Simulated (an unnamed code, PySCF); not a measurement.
Gas-phase reaction (SMILES): C=C=C=O + 2 C (CH4) → 2 C=C (C2H4) + C=O (CH2O) [formaldehyde]; bond separation energy.

Geometries: B3LYP-D3(BJ)/def2-TZVP minima from the unnamed code. Correlated levels leave the core frozen unless marked. Spin-orbit coupling is left out. No relativistic terms. Basis-set limits of correlation are two-point, X^-3; Hartree-Fock from the larger set. The bracket is a focal-point correction in the basis named. Unstable Hartree-Fock reference: C=C=C=O. Thermal terms are rigid-rotor harmonic-oscillator values from B3LYP-D3(BJ) frequencies (PySCF) at 298.15 K and 1 atm. 1 Eh = 627.5095 kcal/mol.

```tsv
species	E, RI-MP2/CBS(aug-cc-pVTZ,aug-cc-pVQZ)+[CCSD(T)-MP2]/aug-cc-pVTZ (unnamed code) (Eh)	E, PBE/def2-TZVPD (unnamed code) (Eh)	H - E (Eh)	G - E (Eh)
C=C=C=O	-190.43401	-190.51515	0.04267	0.01152
C (CH4)	-40.46129	-40.46301	0.04840	0.02728
C=C (C2H4)	-78.48011	-78.50050	0.05494	0.03009
C=O (CH2O)	-114.39306	-114.42020	0.03033	0.00552
```

**Question.** Work out ΔE and ΔH, ΔG, ΔS and the equilibrium constant at 298.15 K at the first level, then ΔH at the second.

**Answer.** 
1. ΔE = [2×(-78.48011) + (-114.39306)] - [(-190.43401) + 2×(-40.46129)] = 0.00331 Eh = 2.1 kcal/mol at RI-MP2/CBS(aug-cc-pVTZ,aug-cc-pVQZ)+[CCSD(T)-MP2]/aug-cc-pVTZ.
2. The terms H - E add up to 0.00074 Eh, so ΔH = (0.00331 + (0.00074))×627.5095 = 2.5 kcal/mol.
3. The terms G - E add up to -0.00038 Eh, so ΔG = 1.8 kcal/mol, and ΔS = (0.00074 - (-0.00038))×627509.5/298.15 = 2.4 cal/(mol K).
4. log10 K = -ΔG/(RT ln 10) = -1.3, with RT ln 10 = 1.3642 kcal/mol.
5. At PBE/def2-TZVPD the same steps give ΔE = 12.5 and ΔH = 13.0 kcal/mol, a shift of +10.5 from the first level.
6. These values are not checked against measurement here, since the tables used lack a sound gas-phase enthalpy of formation for at least one species.
